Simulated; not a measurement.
`C[Si](Cl)(Cl)I` + `NB1C[SiH2]1` → `C[Si](N)(Cl)Cl` + `IB1C[SiH2]1` at 700 K and 1 bar (redistribution).

Gas-phase electronic energies from the program, PBE0-D4/def2-TZVP geometries. CCSD(T)/CBS is the MP2 limit (def2-TZVPP, def2-QZVPP) plus CCSD(T) − MP2 in def2-TZVPP, frozen cores. Elements past krypton have def2 core potentials. For I outer-core shells are correlated without core-valence functions, which leaves a few kJ/mol of doubt a bond. One conformer a species, not always the lowest.

```json
{"species": "`C[Si](Cl)(Cl)I`", "CCSD(T)/CBS energy (Eh)": "-1546.10079", "H − E (kJ/mol)": "182.7", "S (J/(mol·K))": "485.2"}
{"species": "`NB1C[SiH2]1`", "CCSD(T)/CBS energy (Eh)": "-410.22783", "H − E (kJ/mol)": "262.0", "S (J/(mol·K))": "421.9"}
{"species": "`C[Si](N)(Cl)Cl`", "CCSD(T)/CBS energy (Eh)": "-1304.56570", "H − E (kJ/mol)": "257.3", "S (J/(mol·K))": "484.7"}
{"species": "`IB1C[SiH2]1`", "CCSD(T)/CBS energy (Eh)": "-651.73646", "H − E (kJ/mol)": "185.1", "S (J/(mol·K))": "428.2"}
```

H − E and S are ideal-gas, rigid-rotor, harmonic terms from PBE0-D4/def2-TZVP, for one conformer and one mirror image of each species. 1 Eh = 2625.50 kJ/mol, R = 8.31446 J/(mol·K).

Task: By hand: ΔE, ΔH, ΔS and ΔG.

Result: ΔE = (-1304.56570) + (-651.73646) − (-1546.10079) − (-410.22783) = 0.02646 Eh = 69.5 kJ/mol. Δ(H − E) = 257.3 + 185.1 − 182.7 − 262.0 = -2.3, so ΔH = 67.2 kJ/mol. ΔS = 484.7 + 428.2 − 485.2 − 421.9 = 5.8 J/(mol·K). ΔG = 67.2 − 700 × (5.8)/1000 = 63.1 kJ/mol.

Task: By hand: the equilibrium constant, and the temperature at which ΔG would vanish if ΔH and ΔS stayed fixed.

Result: log₁₀ K = −ΔG/(RT ln 10) = -4.7. ΔG = 0 at ΔH/ΔS = 11586 K, far beyond where these terms or the molecules hold.

The number of gas molecules stays the same, so ΔS is small and ΔH decides. A doubt of 5 kJ/mol in ΔE shifts log₁₀ K by 0.4 here. Other conformers and mirror images would add mixing entropy, several J/(mol·K) or more a flexible species. These are equilibria of isolated gas molecules and say nothing of rates. Largest T1 diagnostic: 0.013 (customary marks: 0.02 for closed shells, 0.045 for open ones).

Wall times of runs on species here (8 to 10 atoms): PBE0-D4/def2-TZVPP single point (4 runs), 3.5 to 6 s each; MP2/def2-QZVPP single point (4 runs), 13 to 26 s each; PBE0-D4/def2-TZVP relaxation (4 runs), 20 to 55 s each; CCSD(T)/def2-TZVPP single point (4 runs), 94 s to 3.1 min each; PBE0-D4/def2-TZVP vibrational analysis (4 runs), 96 s to 2.9 min each. They ran on 2 to 4 threads of Arm Neoverse V1 or Intel Xeon Platinum 8581C. The hosts were shared with other jobs. The program was a development build.
